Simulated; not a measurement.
All-electron atom: the dubnium ion Db2+ in [Rn] 5f14 6d1 7s1 7p1 (not the ground configuration). All-electron calculation, scalar-relativistic Kohn-Sham, PBEsol, spin-polarised, spherical densities, point nucleus; open shells are filled with parallel spins first (spin-orbit coupling, left out, can overturn this in heavy ions). Program: a radial shooting solver on a logarithmic mesh with Libxc functionals.

Normalised radial functions P(r) = r R(r), r in bohr:

```
   r/bohr * 6d up, o 7s down, + 7p up (the largest magnitude, 0.765, reaches the edge; | marks zero, & curves that meet)
 0.000561                             &o
0.0007726                             &o
 0.001064                             & o
 0.001453                             & o
 0.002002                             & o
 0.002757                             & o
 0.003796                             & o
 0.005228                             *+o
 0.007199                             *+o
 0.009835                             *&
  0.01354                            o* +
  0.01865                           o |*+
  0.02569                          o  | *+
  0.03537                          o  | +*
  0.04871                             &    *
  0.06709                           + |  o  *
  0.09165                         +   |    &
   0.1262                            +*o
   0.1738                       *o    |  +
   0.2394                     *   o   |    +
   0.3296                            &|    o
   0.4539                      +      |       o *
   0.6202                          &  |          *
    0.854                o          * |       +
    1.176          *            o     |          +
     1.62  *                          |+            o
     2.23     *         +             |                        o
    3.072      +       *              |                     o
    4.196           +           *     |         o
    5.779                     +      *| o
    7.958                           + &
    10.96                             &
```

6d up: eigenvalue -21.972 eV, 3 radial nodes at r = 0.129, 0.335, 0.817 bohr, <r> = 2.10 bohr, 90 % of the charge inside 3.15 bohr. 7s down (empty): eigenvalue -21.349 eV, 6 radial nodes at r = 0.0117, 0.0503, 0.130, 0.282, 0.582, 1.30 bohr, <r> = 2.65 bohr, 90 % of the charge inside 3.76 bohr. 7p up: eigenvalue -14.797 eV, 5 radial nodes at r = 0.0497, 0.140, 0.316, 0.679, 1.67 bohr, <r> = 3.49 bohr, 90 % of the charge inside 4.96 bohr.

The calculation behind this took 0.48 s on one thread (processor not recorded).
